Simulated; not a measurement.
Cu(IH)(CF3) (C4H4CuF3N2). Charge 0, multiplicity 1. Geometry PBE-D4/def2-SVP, basis def2-TZVP.

```xyz
14

C     0.015   -0.404    0.084
C     0.021   -2.414    1.191
C     0.127   -2.684   -0.150
C    -0.099    3.359   -0.686
Cu   -0.039    1.445   -0.293
F     1.123    3.997   -0.590
F    -0.932    4.081    0.148
F    -0.545    3.658   -1.960
N    -0.044   -1.034    1.296
N     0.120   -1.453   -0.786
H    -0.128   -0.516    2.171
H    -0.011   -3.084    2.055
H     0.205   -3.635   -0.685
H     0.185   -1.314   -1.795
```

```csv
run,HOMO (eV),LUMO (eV)
A,-7.39,0.16
B,-8.47,1.09
C,-6.07,-0.89
D,-4.84,-1.83
```

No other spin state of charge 0 was run.

Question: The runs used BHLYP, PBE, PBE0, ωB97M-V. Estimate which is which.

Answer: A BHLYP (50 % exact exchange); B ωB97M-V (range-separated); C PBE0 (25 % exact exchange); D PBE (0 % exact exchange). Exact exchange lowers occupied and raises empty levels; among semilocal functionals meta-GGAs tend to open the gap a little, and such runs are hard to tell apart. The gap grows from 3.01 eV (PBE) to 9.57 eV (ωB97M-V).

Time and hardware: 4 timed runs behind this (inputs of 14 atoms) took 5.5 to 21 s of wall time each, on 4 threads of Arm Neoverse V2. Of these: PBE-D4/def2-TZVP single point, 5.5 s; wB97M-V/def2-TZVP single point, 21 s. The times give a sense of scale, and aren't a controlled comparison. The hosts were shared with other jobs. The program was a development build.
